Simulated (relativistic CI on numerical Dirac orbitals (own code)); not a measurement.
## Radial parameters of Cm69+

Computed by Dirac-Coulomb-Breit CI, KLI orbitals optimised for each configuration, model QED, unscaled Slater integrals (own radial code, finite nucleus).

Slater integrals F^k, G^k are unscaled and averaged over j, outside the closed core [Ne]; ζ comes from projecting the Hamiltonian with its Breit term on Σ l·s of the shell.

- 3s2 3p6 3d9: ζ(3d) = 746110 cm⁻¹; <r>(3d) = 0.1259, <r^2>(3d) = 0.01838 (bohr units).
- 3s2 3p5 3d10: ζ(3p) = 6.2654e+06 cm⁻¹; <r>(3p) = 0.1376, <r^2>(3p) = 0.02211 (bohr units).
- 3s2 3p6 3d8 4s: F^2(3d,3d) = 812980, F^4(3d,3d) = 524720, ζ(3d) = 753910, G^2(3d,4s) = 92664 cm⁻¹; <r>(3d) = 0.1253, <r^2>(3d) = 0.01823, <r>(4s) = 0.2626, <r^2>(4s) = 0.07796 (bohr units).

Task: Give the Racah parameters of the d shell in 3s2 3p6 3d8 4s.

Result: B = F²/49 − 5F⁴/441 = 10642 cm⁻¹ and C = 35F⁴/441 = 41644 cm⁻¹.

Averages of the first 10 configurations, taken without configuration mixing, which lowers the lowest level and can move excited configurations by several eV; other configurations of the list can lie among them:

```json
{"Configuration": "3s2 3p6 3d9", "Parity": "even", "States": "10", "Average energy above the lowest level (eV)": "93.2"}
{"Configuration": "3s2 3p5 3d10", "Parity": "odd", "States": "6", "Average energy above the lowest level (eV)": "1169.5"}
{"Configuration": "3s 3p6 3d10", "Parity": "even", "States": "2", "Average energy above the lowest level (eV)": "2317.7"}
{"Configuration": "3s2 3p6 3d8 4s", "Parity": "even", "States": "90", "Average energy above the lowest level (eV)": "3211.7"}
{"Configuration": "3s2 3p6 3d8 4p", "Parity": "odd", "States": "270", "Average energy above the lowest level (eV)": "3647.5"}
{"Configuration": "3s2 3p4 3d10 4s", "Parity": "even", "States": "30", "Average energy above the lowest level (eV)": "5351.4"}
{"Configuration": "3s2 3p6 3d8 4d", "Parity": "even", "States": "450", "Average energy above the lowest level (eV)": "4055.6"}
{"Configuration": "3s2 3p5 3d9 4s", "Parity": "odd", "States": "120", "Average energy above the lowest level (eV)": "4275.8"}
{"Configuration": "3s2 3p6 3d8 4f", "Parity": "odd", "States": "630", "Average energy above the lowest level (eV)": "4324.8"}
{"Configuration": "3s2 3p4 3d10 4p", "Parity": "odd", "States": "90", "Average energy above the lowest level (eV)": "5788.0"}
```

Run time: the calculation behind this took 0.99 s on one thread (processor not recorded).
